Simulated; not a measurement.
Results of a calculation; reference values are marked as such.
U2+, 90 electrons, occupied as [Rn] 5f3 6d1 (not the ground configuration). Level of theory: Dirac Kohn-Sham, BLYP, spin-unpolarised, spherical densities, finite nucleus; open shells are shared between the two j in proportion to 2j + 1; Fermi nuclear charge, rms radius 5.8571 fm (a radial shooting solver on a logarithmic mesh with Libxc functionals).

Radial electron density D(r) = 4 pi r^2 rho(r):

```
   r/bohr * D(r) (the largest magnitude, 178, reaches the edge; | marks zero)
 0.001885 |              *
 0.002194 |                 *
 0.002554 |                    *
 0.002997 |                        *
 0.003489 |                            *
 0.004095 |                                *
 0.004767 |                                   *
 0.005549 |                                      *
 0.006512 |                                         *
 0.007581 |                                           *
 0.008826 |                                           *
  0.01036 |                                           *
  0.01206 |                                         *
  0.01404 |                                       *
  0.01647 |                                      *
  0.01918 |                                      *
  0.02232 |                                       *
   0.0262 |                                           *
   0.0305 |                                                *
  0.03551 |                                                    *
  0.04167 |                                                      *
  0.04851 |                                                     *
  0.05647 |                                                 *
  0.06627 |                                            *
  0.07714 |                                           *
  0.09053 |                                               *
   0.1054 |                                                   *
   0.1227 |                                                    *
    0.144 |                                               *
   0.1676 |                                      *
   0.1951 |                                *
    0.229 |                                 *
   0.2666 |                                    *
   0.3103 |                                     *
   0.3642 |                               *
    0.424 |                      *
   0.4936 |               *
   0.5792 |            *
   0.6743 |           *
    0.785 |         *
   0.9212 |       *
    1.072 |     *
    1.248 |   *
    1.465 |  *
    1.706 |  *
    2.002 | *
     2.33 |*
    2.713 |*
    3.183 *
    3.706 *
    4.314 *
    5.063 *
    5.894 *
    6.861 *
    8.052 *
```

D(r) has 4 maxima, at r = 0.00883, 0.0420, 0.118, 0.291 bohr, and minima at 0.0181, 0.0741, 0.208 bohr, inside which lie 2.08, 10.88, 30.10 electrons.

Time and hardware: the run behind this needed 0.33 s of wall time on one thread (processor not recorded).
